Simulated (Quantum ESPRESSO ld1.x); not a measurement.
Species: Np II. Configuration: [Rn] 5f2 6d1 7s1 7p2 (not the ground configuration). Method: Dirac Kohn-Sham, PW91, spin-unpolarised, spherical densities, point nucleus; open shells are shared between the two j in proportion to 2j + 1; computed with ld1.x of Quantum ESPRESSO 7.5.

Spin-orbit splittings of the eigenvalues, e(l+1/2) - e(l-1/2), with zeta = 2 splitting/(2l+1) and mean radii in bohr:

shell  occ.  splitting (eV)  zeta (eV)  <r> j=l-1/2  <r> j=l+1/2
2p        6            4043       2695      0.04493      0.05531
3p        6           934.3      622.8       0.1359       0.1546
3d       10           188.3      75.30       0.1332       0.1387
4p        6           245.0      163.3       0.3125       0.3493
4d       10           44.87      17.95       0.3456       0.3566
4f       14           11.81      3.373       0.3447       0.3501
5p        6           59.06      39.38       0.6777       0.7558
5d       10           8.880      3.552       0.8406       0.8675
5f        2           1.160     0.3313        1.240        1.265
6p        6           10.94      7.292        1.543        1.746
6d        1          0.9944     0.3978        2.383        2.481
7p        2           1.507      1.004        3.889        4.369

The run behind this took 0.88 s of wall time on one thread (processor not recorded).
